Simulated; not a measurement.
Th I, 90 electrons, occupied as [Rn] 6d2 7s2 (the NIST ground configuration). Method: scalar-relativistic Kohn-Sham, PBEsol, spin-polarised, spherical densities, finite nucleus; open shells are filled with parallel spins first (spin-orbit coupling, left out, can overturn this in heavy ions); Fermi nuclear charge, rms radius 5.7848 fm; hard spherical wall at 3 bohr; computed with a radial shooting solver on a logarithmic mesh with Libxc functionals. Some entries of the table are withheld. Estimate them.

orbital,occ.,eigenvalue (eV),<1/r> (bohr^-1),<r^2> (bohr^2)
1s down,1,-109837.9,117.9,0.0002787
1s up,1,-109837.9,117.9,0.0002787
2s up,1,-20341.88,27.77,0.004176
2s down,1,-20341.79,27.77,0.004176
2p up,3,-17032.51,23.48,0.003690
2p down,3,-17032.43,23.48,0.003690
3s up,1,-5072.416,10.26,0.02675
3s down,1,-5072.370,10.26,0.02675
3p up,3,-4147.879,9.042,0.02844
3p down,3,-4147.830,9.042,0.02844
3d up,5,-3314.965,8.412,0.02365
3d down,5,-3314.891,8.412,0.02365
4s up,1,-1249.331,4.467,0.1243
4s down,1,-1249.244,4.467,0.1243
4p up,3,-946.9330,3.951,0.1444
4p down,3,-946.8483,3.951,0.1444
4d up,5,-632.3207,3.567,0.1584
4d down,5,-632.2205,3.567,0.1584
4f up,7,-295.3553,3.217,0.1616
4f down,7,-295.2470,3.218,0.1615
5s up,1,-250.6251,1.988,0.5472
5s down,1,-250.3285,1.988,0.5473
5p up,3,-158.9179,1.715,0.6999
5p down,3,-158.6415,1.714,0.7001
5d up,5,-60.5270,1.397,1.018
5d down,5,-60.2572,1.397,1.015
6s up,1,-20.6995,0.8439,2.570
6s down,1,-19.8247,0.8502,2.546
6p up,3,2.2715,0.7399,3.167
6p down,3,3.4790,0.7447,3.147
6d up,2,31.5462,0.6945,3.743
6d down,0,32.9773,0.6956,3.736
7s up,1,55.8903,0.7660,3.937
7s down,1,56.9528,0.7624,3.955
7p up,0,80.8710,0.7948,3.830
7p down,0,81.7930,0.7931,3.843
7d up,0,118.2403,0.8360,(1)
7d down,0,119.1329,0.8366,(2)

Answer. 
(1) 7d up <r^2> (bohr^2): 3.673
(2) 7d down <r^2> (bohr^2): 3.675

Cost: the calculation behind this needed 0.28 s on one thread (processor not recorded).
